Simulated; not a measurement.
Reaction (substitution at a C–Si bond): `N#C[SiH](F)F` + `C=N` → `C=NC#N` + `F[SiH2]F`

Gas-phase electronic energies from the program, PBE0-D4/def2-TZVP geometries. CCSD(T)/CBS adds triple-zeta CCSD(T) − MP2 to the extrapolated MP2 energy (def2 sets, frozen cores). This one scheme is used for every species. DFT in def2-TZVPP. HSE06 is defined as in plane-wave codes.

`N#C[SiH](F)F`:

```xyz
6

N     0.452    2.149   -1.045
C     0.253    1.130   -0.547
Si   -0.145   -0.487    0.230
F     0.333   -0.421    1.729
F     0.685   -1.591   -0.526
H    -1.578   -0.781    0.159
```

`C=N`:

Cartesian coordinates in Å:
```
C -0.061 0.261 -0.283
N -0.387 -0.748 0.397
H 0.856 0.845 -0.140
H -0.727 0.596 -1.080
H 0.318 -0.955 1.106
```

`C=NC#N`:

```xyz
6

C     0.116    0.458    0.822
N     0.616    0.199   -0.315
C    -0.040   -0.583   -1.173
N    -0.526   -1.246   -1.985
H    -0.848    0.072    1.160
H     0.682    1.100    1.492
```

`F[SiH2]F`:

Z-matrix (Å, degrees):
```
Si
F 1 1.586
F 1 1.586 2 108.0
H 1 1.474 2 108.5 3 117.4
H 1 1.474 2 108.5 3 -117.4
```

| level | ΔE (kJ/mol) | difference from CCSD(T)/CBS |
| --- | --- | --- |
| B97M-V | 62.6 | -14.6 |
| r2SCANh-D4 | 59.6 | -17.6 |
| r2SCAN0-D4 | 61.6 | -15.6 |
| HSE06-D4 | 56.8 | -20.4 |
| BHLYP-D4 | 66.5 | -10.7 |
| CAM-B3LYP-D4 | 64.0 | -13.2 |
| ωB97M-V | 73.1 | -4.1 |
| BLYP | 54.9 | -22.3 |
| PBE0 | 56.3 | -20.9 |
| r2SCANh | 59.4 | -17.8 |
| r2SCAN0 | 61.3 | -15.9 |
| RPA@PBE/def2-TZVPP | 77.1 | -0.1 |
| HF/def2-SVP | 60.8 | -16.4 |
| MP2/def2-SVP | 63.5 | -13.7 |
| CCSD(T)/def2-TZVPP | 75.6 | -1.6 |
| MP2/def2-QZVPP | 76.3 | -0.9 |
| CCSD(T)/CBS | 77.2 | 0 |

Largest T1 diagnostic among the species: 0.016.

Leaving LDA and LC-ωPBE aside and taking each functional with its dispersion term where it has one, the values, not all of them listed here, spread over 22.2 kJ/mol, from PBE-D4 to ωB97M-V. LDA lies −10.5 kJ/mol from PBE without D4. From r2SCAN to r2SCAN0 (25 % exact exchange), in def2-TZVPP and without D4, ΔE moves by +3.5 kJ/mol. At CCSD(T), def2-SVP lies −14.8 kJ/mol from the extrapolated value and def2-TZVPP −1.6 kJ/mol.

CCSD(T)/CBS has its own doubt, a few kJ/mol and more with outer-core shells, so smaller differences from it don't rank the levels.

Wall times of runs on species here (5 to 6 atoms): CCSD(T)/def2-SVP single point (4 runs), 0.3 to 6 s each on 2 to 4 threads; BHLYP-D4/def2-TZVPP single point (4 runs), 0.6 to 3.5 s each on 2 to 4 threads; CAM-B3LYP-D4/def2-TZVPP single point (4 runs), 0.65 to 3.8 s each on 2 to 4 threads; B97M-V/def2-TZVPP single point (4 runs), 1.9 to 8.1 s each on 2 to 4 threads; CCSD(T)/def2-TZVPP single point (4 runs), 1.7 s to 1.9 min each on 2 to 4 threads, plus one NVIDIA H100 GPU for one of the runs; PBE0-D4/def2-TZVP vibrational analysis (4 runs), 4.1 s to 2 min each on 2 to 4 threads. The processor was Arm Neoverse V2 (where recorded). Some hosts and some GPUs were shared, so the times are rough. The program was a development build.
